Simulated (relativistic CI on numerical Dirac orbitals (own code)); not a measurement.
Calculated levels, Bk36+

These numbers are calculated, not measured: Dirac-Coulomb-Breit CI, orbitals from a KLI potential per configuration, model QED (radiative potential, 1s self-energy scaled to tabulated hydrogen-like ionisation energies), unscaled Slater integrals (own radial code, finite nucleus).

Configurations in the expansion (outside the closed core [Kr]): 4d¹⁰4f¹⁴5s, 4d¹⁰4f¹⁴5p, 4d¹⁰4f¹⁴5d, 4d¹⁰4f¹³5s², 4d¹⁰4f¹⁴5f, 4d¹⁰4f¹³5s5p, 4d¹⁰4f¹⁴5g, 4d¹⁰4f¹³5s5d, 4d¹⁰4f¹⁴6s, 4d⁹4f¹⁴5s², 4d¹⁰4f¹⁴6p, 4d¹⁰4f¹³5s5f, 4d¹⁰4f¹⁴6d, 4d¹⁰4f¹³5s6s, 4d⁹4f¹⁴5s5p, 4d¹⁰4f¹⁴6f, 4d¹⁰4f¹⁴7s, 4d¹⁰4f¹³5s6p. Double excitations out of closed p, d and f shells are left out; levels of such configurations are missing from the list, as are those of other unlisted configurations, and high levels can miss mixing partners.

The lowest level is 4d¹⁰4f¹⁴5s ²S1/2, with 100 % of that term; Hund's rules for 4d¹⁰4f¹⁴5s give ²S with J = 1/2, in agreement.

| No. | Configuration | Term | J | E (eV) | % | Landé g | Lifetime (s) |
| --- | --- | --- | --- | --- | --- | --- | --- |
| 1 | 4d¹⁰4f¹⁴5s | ²S | 1/2 | 0.000 | 100 | 1.997 |  |
| 2 | 4d¹⁰4f¹⁴5p | ²P° | 1/2 | 79.181 | 100 | 0.661 | 1.85e-11 |
| 3 | 4d¹⁰4f¹⁴5p | ²P° | 3/2 | 184.399 | 100 | 1.331 | 1.44e-12 |
| 4 | 4d¹⁰4f¹³5s² | ²F° | 7/2 | 214.317 | 100 | 1.137 | 1.18e-02 |
| 5 | 4d¹⁰4f¹³5s² | ²F° | 5/2 | 230.227 | 100 | 0.850 | 3.08e-05 |
| 6 | 4d¹⁰4f¹³5s5p | ⁴D | 7/2 | 283.713 | 33 | 1.184 | 3.32e-09 |
| 7 | 4d¹⁰4f¹³5s5p | ²G | 7/2 | 289.648 | 33 | 1.112 | 4.50e-11 |
| 8 | 4d¹⁰4f¹³5s5p | ²G | 9/2 | 289.708 | 39 | 1.185 | 4.12e-11 |
| 9 | 4d¹⁰4f¹³5s5p | ²D | 5/2 | 290.052 | 36 | 1.085 | 3.99e-11 |
| 10 | 4d¹⁰4f¹³5s5p | ⁴G | 5/2 | 299.858 | 56 | 0.768 | 1.27e-09 |
| 11 | 4d¹⁰4f¹⁴5d | ²D | 3/2 | 305.435 | 45 | 0.720 | 1.56e-12 |
| 12 | 4d¹⁰4f¹³5s5p | ²G | 7/2 | 305.849 | 41 | 0.989 | 4.06e-11 |
| 13 | 4d¹⁰4f¹³5s5p | ²D | 5/2 | 306.072 | 30 | 0.990 | 4.41e-11 |
| 14 | 4d¹⁰4f¹⁴5d | ²D | 3/2 | 307.856 | 55 | 0.732 | 1.25e-12 |
| 15 | 4d¹⁰4f¹⁴5d | ²D | 5/2 | 326.211 | 100 | 1.197 | 2.14e-12 |
| 16 | 4d¹⁰4f¹³5s5p | ⁴G | 11/2 | 389.489 | 100 | 1.268 | 1.60e-07 |
| 17 | 4d¹⁰4f¹³5s5p | ²D | 3/2 | 391.122 | 72 | 0.887 | 8.88e-09 |
| 18 | 4d¹⁰4f¹³5s5p | ⁴D | 5/2 | 391.672 | 39 | 1.147 | 1.20e-10 |
| 19 | 4d¹⁰4f¹³5s5p | ²F | 7/2 | 392.545 | 34 | 1.221 | 1.19e-10 |
| 20 | 4d¹⁰4f¹³5s5p | ⁴F | 9/2 | 392.664 | 57 | 1.243 | 1.79e-10 |
| 21 | 4d¹⁰4f¹³5s5p | ²D | 5/2 | 402.575 | 70 | 1.123 | 1.01e-12 |
| 22 | 4d¹⁰4f¹³5s5p | ²G | 9/2 | 403.180 | 71 | 1.142 | 9.64e-13 |
| 23 | 4d¹⁰4f¹³5s5p | ⁴D | 1/2 | 404.044 | 100 | -0.012 | 1.57e-07 |
| 24 | 4d¹⁰4f¹³5s5p | ²F | 7/2 | 405.737 | 71 | 1.122 | 8.80e-13 |
| 25 | 4d¹⁰4f¹³5s5p | ⁴D | 3/2 | 406.000 | 59 | 0.923 | 8.37e-11 |
| 26 | 4d¹⁰4f¹³5s5p | ²G | 9/2 | 407.045 | 65 | 1.137 | 2.60e-11 |
| 27 | 4d¹⁰4f¹³5s5p | ⁴F | 5/2 | 408.208 | 51 | 1.054 | 6.90e-11 |
| 28 | 4d¹⁰4f¹³5s5p | ⁴F | 7/2 | 408.631 | 31 | 1.098 | 6.54e-11 |
| 29 | 4d¹⁰4f¹³5s5p | ²D | 3/2 | 418.048 | 74 | 0.703 | 9.95e-13 |
| 30 | 4d¹⁰4f¹³5s5p | ²G | 7/2 | 419.485 | 71 | 0.948 | 9.32e-13 |
| 31 | 4d¹⁰4f¹³5s5p | ²F | 5/2 | 421.553 | 73 | 0.874 | 8.74e-13 |
| 32 | 4d¹⁰4f¹⁴5f | ²F° | 5/2 | 475.338 | 100 | 0.854 | 1.16e-12 |
| 33 | 4d¹⁰4f¹⁴5f | ²F° | 7/2 | 480.331 | 100 | 1.141 | 1.44e-12 |
| 34 | 4d¹⁰4f¹³5s5d | ⁴P° | 5/2 | 515.527 | 65 | 1.490 | 7.34e-13 |
| 35 | 4d¹⁰4f¹³5s5d | ²H° | 9/2 | 518.433 | 49 | 0.965 | 6.56e-13 |
| 36 | 4d¹⁰4f¹³5s5d | ²P° | 3/2 | 519.042 | 40 | 1.230 | 7.53e-13 |
| 37 | 4d¹⁰4f¹³5s5d | ⁴F° | 7/2 | 519.520 | 39 | 1.214 | 6.71e-13 |
| 38 | 4d¹⁰4f¹³5s5d | ⁴H° | 11/2 | 520.058 | 47 | 1.126 | 6.95e-13 |
| 39 | 4d¹⁰4f¹³5s5d | ²F° | 5/2 | 521.743 | 32 | 1.027 | 7.08e-13 |
| 40 | 4d¹⁰4f¹³5s5d | ⁴G° | 9/2 | 522.337 | 31 | 1.166 | 6.90e-13 |
| 41 | 4d¹⁰4f¹³5s5d | ²G° | 7/2 | 522.790 | 39 | 1.026 | 6.88e-13 |
| 42 | 4d¹⁰4f¹³5s5d | ⁴H° | 7/2 | 533.458 | 84 | 0.706 | 6.59e-13 |
| 43 | 4d¹⁰4f¹³5s5d | ²D° | 3/2 | 534.307 | 27 | 1.185 | 6.37e-13 |
| 44 | 4d¹⁰4f¹³5s5d | ⁴D° | 1/2 | 535.385 | 53 | 0.805 | 8.98e-13 |
| 45 | 4d¹⁰4f¹³5s5d | ²D° | 5/2 | 535.953 | 28 | 0.976 | 6.76e-13 |
| 46 | 4d¹⁰4f¹³5s5d | ⁴F° | 3/2 | 535.963 | 60 | 0.770 | 8.16e-13 |
| 47 | 4d¹⁰4f¹³5s5d | ²H° | 9/2 | 536.368 | 45 | 0.972 | 7.09e-13 |
| 48 | 4d¹⁰4f¹³5s5d | ⁴H° | 13/2 | 536.402 | 100 | 1.226 | 1.95e-12 |
| 49 | 4d¹⁰4f¹³5s5d | ⁴G° | 5/2 | 537.781 | 49 | 0.908 | 8.70e-13 |
| 50 | 4d¹⁰4f¹³5s5d | ²D° | 5/2 | 538.627 | 55 | 1.094 | 1.24e-12 |
| 51 | 4d¹⁰4f¹³5s5d | ²D° | 3/2 | 538.922 | 58 | 1.012 | 9.01e-13 |
| 52 | 4d¹⁰4f¹³5s5d | ²G° | 7/2 | 539.036 | 36 | 1.068 | 8.14e-13 |
| 53 | 4d¹⁰4f¹³5s5d | ⁴G° | 11/2 | 539.760 | 71 | 1.217 | 1.92e-12 |
| 54 | 4d¹⁰4f¹³5s5d | ⁴F° | 9/2 | 539.810 | 50 | 1.221 | 1.84e-12 |
| 55 | 4d¹⁰4f¹³5s5d | ²F° | 7/2 | 540.081 | 61 | 1.167 | 1.35e-12 |
| 56 | 4d¹⁰4f¹³5s5d | ²P° | 1/2 | 541.855 | 95 | 0.679 | 2.49e-13 |
| 57 | 4d¹⁰4f¹³5s5d | ²H° | 11/2 | 542.662 | 74 | 1.112 | 2.17e-12 |
| 58 | 4d¹⁰4f¹⁴6s | ²S | 1/2 | 543.336 | 100 | 1.999 | 2.56e-13 |
| 59 | 4d¹⁰4f¹³5s5d | ²D° | 5/2 | 544.023 | 61 | 1.093 | 2.15e-12 |
| 60 | 4d¹⁰4f¹³5s5d | ²P° | 3/2 | 544.249 | 88 | 1.304 | 2.92e-13 |
| 61 | 4d¹⁰4f¹³5s5d | ²F° | 7/2 | 544.889 | 68 | 1.106 | 2.17e-12 |
| 62 | 4d¹⁰4f¹³5s5d | ²G° | 9/2 | 545.699 | 71 | 1.093 | 2.12e-12 |
| 63 | 4d¹⁰4f¹³5s5d | ⁴P° | 1/2 | 550.406 | 72 | 1.995 | 1.85e-12 |
| 64 | 4d¹⁰4f¹³5s5d | ⁴D° | 3/2 | 552.854 | 51 | 1.228 | 1.38e-12 |
| 65 | 4d¹⁰4f¹³5s5d | ²H° | 11/2 | 553.850 | 61 | 1.113 | 1.95e-12 |
| 66 | 4d¹⁰4f¹³5s5d | ⁴D° | 5/2 | 554.412 | 36 | 1.151 | 1.97e-12 |
| 67 | 4d¹⁰4f¹³5s5d | ⁴F° | 7/2 | 555.666 | 35 | 1.121 | 1.95e-12 |
| 68 | 4d¹⁰4f¹³5s5d | ⁴G° | 9/2 | 555.805 | 34 | 1.087 | 1.93e-12 |
| 69 | 4d¹⁰4f¹³5s5d | ²P° | 1/2 | 556.799 | 74 | 0.489 | 1.20e-12 |
| 70 | 4d¹⁰4f¹³5s5d | ²H° | 9/2 | 559.040 | 63 | 0.977 | 2.16e-12 |

Energies count from the lowest computed level; ° marks odd parity; lifetimes are radiative, by E1, M1, E2, M2, E3 decay to levels of this space only.

The mean weight of the leading LS term, summed over parents, in these 70 levels is 62 %, and that of the leading jj configuration (from the same eigenvectors) 94 %, so jj coupling describes them better and the LS labels are nominal.

At this charge energies of transitions that change n are usually good to better than 1 %, and those within a shell (Δn = 0) to a few per cent.

LS names give the leading component of a level, which can be under half, so a name can repeat, a term be missing and a line seem to break the LS rules.

Timing: the calculation behind this took 0.93 s (wall time) on one thread of Intel Xeon 6975P-C (Granite Rapids). The host was shared with other jobs.
